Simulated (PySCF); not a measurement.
Geometry:
| atom | x (Å) | y (Å) | z (Å) |
| --- | --- | --- | --- |
| Ta1 | -0.003 | -0.004 | -0.472 |
| N2 | 0.001 | 0.011 | 1.280 |
| H3 | 0.006 | 0.018 | 2.293 |
| F4 | 1.791 | -0.003 | -1.039 |
| F5 | -0.903 | 1.546 | -1.045 |
| F6 | -0.893 | -1.569 | -1.018 |

Geometry: PBE0-D3(BJ)/def2-SVP; GIAO shifts from PySCF 2.14.0 with density-fitted response routines, gas phase, scalar relativity only through the core potential, averaged over equivalent atoms.

At PBE0/pcSseg-1 (def2-TZVP on Ta) (113 basis functions, 9.4 s wall time on 1 thread of an x86-64 server CPU, shared host):
| atoms | δ (ppm) |
| --- | --- |
| N2 | 331.3 |
| H3 | 4.11 |
| F4/F5/F6 | 83.7 |

Shifts are taken against calculated references (same method and geometry level): $^{15}$N (σref 265.67) vs NH3; $^{1}$H (σref 31.27) against TMS; CFCl3 for $^{19}$F (σref 177.25).

Predict the values at B3LYP/pcSseg-1 (def2-TZVP on Ta) on the same geometry.

Answers


```json
{"atoms": "N2", "δ at B3LYP/pcSseg-1 (def2-TZVP on Ta)": "332.3", "change": "+1.0"}
{"atoms": "H3", "δ at B3LYP/pcSseg-1 (def2-TZVP on Ta)": "4.09", "change": "-0.02"}
{"atoms": "F4/F5/F6", "δ at B3LYP/pcSseg-1 (def2-TZVP on Ta)": "86.2", "change": "+2.5"}
```

Shifts are taken against calculated references (same method and geometry level): $^{15}$N (σref 263.54) vs NH3; $^{1}$H (σref 31.38) against TMS; $^{19}$F (σref 171.94) against CFCl3.

The largest change is at F4/F5/F6 (fluorine bonded to Ta). Cost: 113 basis functions, 6.2 s wall time on 1 thread of an x86-64 server CPU, shared host.

Ta is described by an effective core potential, so it has no shielding of its own here; spin–orbit effects on the atoms bonded to it, which can be large, are absent, and the values of these neighbours are rough. Unscaled 19F shifts against computed CFCl3 carry errors that often reach 10 to 50 ppm. Experimental scales use liquid or dissolved standards, which lie at an offset from isolated NH3 (liquid NH3: subtract about 20 ppm). Unscaled 15N shifts of sp2 nitrogen come out 20 to 40 ppm too high even then.
